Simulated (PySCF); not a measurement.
The PySCF input:
```python
from pyscf import gto, scf, dft

mol = gto.Mole()
mol.atom = '''
    Si    0.036509   -0.433586   -0.365069
    C     1.531917    0.704416    0.028610
    C    -1.590660   -0.005894    0.559959
    H     0.467240   -1.527358    0.704050
    H    -0.371868    0.395331   -1.656872
    H     1.346210    1.751742   -0.212706
    H     2.390660    0.390371   -0.565822
    H     1.838065    0.660492    1.074445
    H    -2.376140   -0.693960    0.245314
    H    -1.949584    1.002029    0.348119
    H    -1.503247   -0.099576    1.643014
'''
mol.basis = 'sto-3g'
mol.charge = 1
mol.spin = 1
mol.verbose = 4
mol.build()

mf = dft.UKS(mol)
mf.xc = 'blyp'
mf.kernel()
mf.analyze()
```

**Question.** Estimate the nuclear repulsion energy that BLYP/STO-3G in PySCF returns for this input.

**Answer.** 111.8474 Eh

**Question.** What <S^2> does BLYP/STO-3G give?

**Answer.** 0.752

**Question.** Predict the total energy from BLYP/STO-3G.

**Answer.** -365.765253 Ha

**Question.** Estimate the number of basis functions that BLYP/STO-3G returns for this input.

**Answer.** 27

The input puts the dimethylsilane cation at the geometry of the anion, with a nearly linear H–Si–H angle, and doesn't relax it. These values belong to the state on which the SCF converged, which isn't shown to be the lowest.
